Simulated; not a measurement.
All-electron atom: Yb4+ in [Kr] 4d10 4f12 5s2 5p5.75 6p0.25 (fractional occupations, a model configuration).

Calculated with a radial shooting solver on a logarithmic mesh with Libxc functionals: scalar-relativistic Kohn-Sham, exchange-only B88, spin-polarised, spherical densities, finite nucleus; open shells are filled with parallel spins first (spin-orbit coupling, left out, can overturn this in heavy ions); Fermi nuclear charge, rms radius 5.3108 fm.

Energy parts (Ry):
total: -28103.3441
kinetic: 30627.5678
electron-nucleus: -68911.3913
Hartree: 10756.4479
exchange: -575.9685

Orbitals (lengths in bohr, moments of r in powers of bohr; r(max) is where P^2 peaks; r(90%) holds 90 % of the orbital's charge):
| orbital | occ. | eigenvalue (Ry) | r(max) | r(90%) |
|---|---|---|---|---|
| 1s up | 1 | -4504.713 | 0.01237 | 0.0357 |
| 1s down | 1 | -4504.711 | 0.01237 | 0.0357 |
| 2s up | 1 | -766.7371 | 0.07059 | 0.129 |
| 2s down | 1 | -766.7340 | 0.07059 | 0.129 |
| 2p up | 3 | -676.3813 | 0.05755 | 0.121 |
| 2p down | 3 | -676.3782 | 0.05755 | 0.121 |
| 3s up | 1 | -176.1713 | 0.1995 | 0.318 |
| 3s down | 1 | -176.0946 | 0.1994 | 0.318 |
| 3p up | 3 | -148.9269 | 0.1966 | 0.323 |
| 3p down | 3 | -148.8499 | 0.1966 | 0.323 |
| 3d up | 5 | -115.7031 | 0.1603 | 0.305 |
| 3d down | 5 | -115.6440 | 0.1603 | 0.305 |
| 4s up | 1 | -38.08844 | 0.4548 | 0.699 |
| 4s down | 1 | -37.93095 | 0.4548 | 0.699 |
| 4p up | 3 | -29.12073 | 0.4757 | 0.751 |
| 4p down | 3 | -28.96624 | 0.4757 | 0.752 |
| 4d up | 5 | -17.30657 | 0.4898 | 0.835 |
| 4d down | 5 | -17.15470 | 0.4898 | 0.836 |
| 5s up | 1 | -7.68120 | 1.048 | 1.66 |
| 5s down | 1 | -7.59135 | 1.051 | 1.67 |
| 5p up | 3 | -5.46798 | 1.184 | 1.94 |
| 5p down | 2.75 | -5.39446 | 1.188 | 1.95 |
| 4f up | 7 | -4.30375 | 0.4760 | 1.17 |
| 4f down | 5 | -4.16011 | 0.4766 | 1.18 |
| 6p up | 0.25 | -2.02483 | 2.931 | 4.42 |

The highest occupied level is 6p up at -27.549 eV. The spin density at the nucleus is -0.471 e/bohr^3 (1s -0.250, 2s -0.550, 3s -8.185, 4s 2.459, 5s 6.055). The electron density at the nucleus is 1.086e+06 e/bohr^3 (large components only).

The calculation behind this took 0.29 s (wall time) on one thread (processor not recorded).
